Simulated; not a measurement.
Ra XLVII, configuration [Kr] 4d6.

Method: scalar-relativistic Kohn-Sham, SCAN, spin-polarised, spherical densities, finite nucleus; open shells are filled with parallel spins first (spin-orbit coupling, left out, can overturn this in heavy ions); meta-GGA in the generalised Kohn-Sham scheme; Fermi nuclear charge, rms radius 5.7211 fm; computed with a radial shooting solver on a logarithmic mesh with Libxc functionals.

Energy parts (hartree):
total: -23541.7803
kinetic: 27405.1351
electron-nucleus: -55656.4753
Hartree: 5057.4595
exchange-correlation: -347.8997

Orbitals (lengths in bohr, moments of r in powers of bohr; r(90%) holds 90 % of the orbital's charge):
orbital  occ.  eigenvalue (hartree)  <1/r>  r(90%)      <r>
1s up       1             -3911.488  113.5  0.0268  0.01456
1s down     1             -3911.474  113.5  0.0268  0.01456
2s up       1             -786.1993  26.75  0.0954  0.06116
2s down     1             -786.0456  26.75  0.0954  0.06116
2p up       3             -675.2949  22.84  0.0921  0.05637
2p down     3             -675.1384  22.84  0.0921  0.05637
3s up       1             -254.5180  9.996   0.229   0.1564
3s down     1             -254.4128  9.996   0.229   0.1563
3p up       3             -223.0412  8.885   0.238   0.1592
3p down     3             -222.9174  8.887   0.237   0.1591
3d up       5             -194.3697  8.269   0.222   0.1443
3d down     5             -194.1839  8.268   0.222   0.1442
4s up       1             -113.8355  4.710   0.451   0.3188
4s down     1             -113.1855  4.705   0.452   0.3191
4p up       3             -102.3984  4.289   0.475   0.3330
4p down     3             -101.7678  4.281   0.476   0.3334
4d up       5             -90.97287  3.993   0.483   0.3322
4d down     1             -90.34636  3.990   0.484   0.3325

The highest occupied level is 4d down at -2458.4 eV. The electron density at the nucleus is 4.846e+06 e/bohr^3 (large components only). For comparison, the ionisation energy in NIST's Atomic Spectra Database is 2477 eV (theoretical). In exact Kohn-Sham theory the highest level is minus the ionisation energy, but local and semilocal functionals leave it too shallow, through self-interaction and a potential that decays too fast; potentials with the right tail come closer. The spin density at the nucleus is 8.31 e/bohr^3 (1s -17.85, 2s -34.26, 3s 15.75, 4s 44.68). The density falls to 0.001 e/bohr^3 at r = 0.92 bohr. Summed over all electrons, <r^2> = 2.246 bohr^2, which gives a Langevin (diamagnetic) susceptibility term of -1.78 x 10^-6 cm^3/mol. Spin moment in Bohr magnetons: 4.

Cost: the calculation behind this took 0.16 s (wall time) on one thread (processor not recorded).
